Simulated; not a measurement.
Frontier orbitals of C2H6GeS, SMILES `S/C=[CH]\[GeH3]`.

Cartesian coordinates in Å:
```
S 0.868 1.449 1.248
C 0.597 -0.274 1.117
C -0.041 -0.850 0.099
Ge -0.792 0.078 -1.429
H 1.509 1.417 2.424
H 0.993 -0.862 1.939
H -0.145 -1.930 0.134
H 0.261 0.999 -2.068
H -1.996 0.938 -1.006
H -1.254 -0.965 -2.458
```

The species carries charge 0 and has multiplicity 1. Correlated methods include outer-core shells of Ge, which these sets cover unevenly. Scalar relativity is left out up to krypton. The geometry is a stationary point of PBE0-D4/def2-TZVP. It is one conformer, not always the lowest. Basis def2-TZVPP.

| functional | HOMO (eV) | LUMO (eV) | gap (eV) |
| --- | --- | --- | --- |
| PBE | -5.59 | -1.35 | 4.24 |
| revPBE | -5.54 | -1.27 | 4.27 |
| PBE0 | -6.66 | -0.44 | 6.22 |
| BHLYP | -7.57 | 0.60 | 8.17 |
| ωB97M-V | -8.76 | 1.59 | 10.35 |

From PBE to PBE0 the HOMO moves by −1.07 eV and the LUMO by +0.91 eV, and with ωB97M-V by −3.17 and +2.94 eV, so the gap grows from 4.24 to 10.35 eV with exact exchange. A positive LUMO is unbound and depends on the basis.

Wall-clock times of runs on this molecule (10 atoms): PBE0-D4/def2-TZVPP single point, 2.5 s; B97M-V/def2-TZVPP single point, 6 s; PBE0-D4/def2-TZVP relaxation, 29 s; PBE0-D4/def2-TZVP vibrational analysis, 1.8 min. They ran on 4 threads of Intel Xeon at 2.8 GHz. The hosts were shared with other jobs. The program was a development build.
